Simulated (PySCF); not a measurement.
Molecule: SMILES Cl[Si](Cl)(Br)Br, Br2Cl2Si.

Cartesian coordinates in Å; atom numbers follow the order of the lines, from 1:
```xyz
5

Cl   -1.055    0.101    1.757
Si    0.008   -0.012    0.019
Cl    1.694   -1.114    0.342
Br   -1.205   -0.980   -1.534
Br    0.575    2.011   -0.617
```

Geometry PBE0-D3(BJ)/def2-SVP throughout; GIAO in PySCF 2.14.0 with density-fitted response routines, gas phase, one conformer, non-relativistic; equivalent atoms averaged; functional PBE0.

**Question.** How do the shifts δ (against HCl, TMS, HBr at the same level) depend on the basis set? (ppm; last column core-seconds on shared hosts with different chips, so compare them loosely)

**Answer.** 
```
  basis set  functions  Cl1/Cl3    Si2  Br4/Br5  core-s
     STO-3G         63    -55.0   40.0    -51.6     7.2
   pcSseg-0         89    228.3  122.0    419.5     6.8
      6-31G         93    206.5  131.6    371.5      14
    cc-pVDZ        108    209.5   45.6    384.5      16
     6-31G*        118    193.0   71.4    325.7      18
   def2-SVP        118    211.6   51.0    380.1      15
aug-cc-pVDZ        153    228.2   27.1    428.4      18
   pcSseg-1        154    233.7   41.2    422.9      22
    cc-pVTZ        188    223.8   28.8    406.7      26
  def2-TZVP        207    231.1   28.3    422.4      37
   pcSseg-2        255    227.5   31.0    423.9      37
```

**Question.** Which nucleus moves most, in ppm?

**Answer.** Br4/Br5 (bromine bonded to Si): from -51.6 ppm with STO-3G to 428.4 ppm with aug-cc-pVDZ. The smallest spread is 104.5 ppm, at Si2.

**Question.** Taking the largest basis, pcSseg-2 (255 functions), as the yardstick, rank the others by their worst heavy-atom deviation.

**Answer.** def2-TZVP 3.6 ppm (207 functions), aug-cc-pVDZ 4.5 ppm (153 functions), pcSseg-1 10.2 ppm (154 functions), cc-pVTZ 17.2 ppm (188 functions), cc-pVDZ 39.4 ppm (108 functions), def2-SVP 43.9 ppm (118 functions), pcSseg-0 91.0 ppm (89 functions), 6-31G* 98.3 ppm (118 functions), 6-31G 100.5 ppm (93 functions), STO-3G 475.5 ppm (63 functions).

Relativistic effects, spin–orbit coupling among them, are left out; they matter for Br and for the light atoms bonded to it.

A small basis that lands close on one nucleus may do so by chance; judge by the trend and by all nuclei.

Hardware used for the timed runs behind this: one thread of Arm Neoverse V1 (where recorded). Some machines were shared with other jobs.
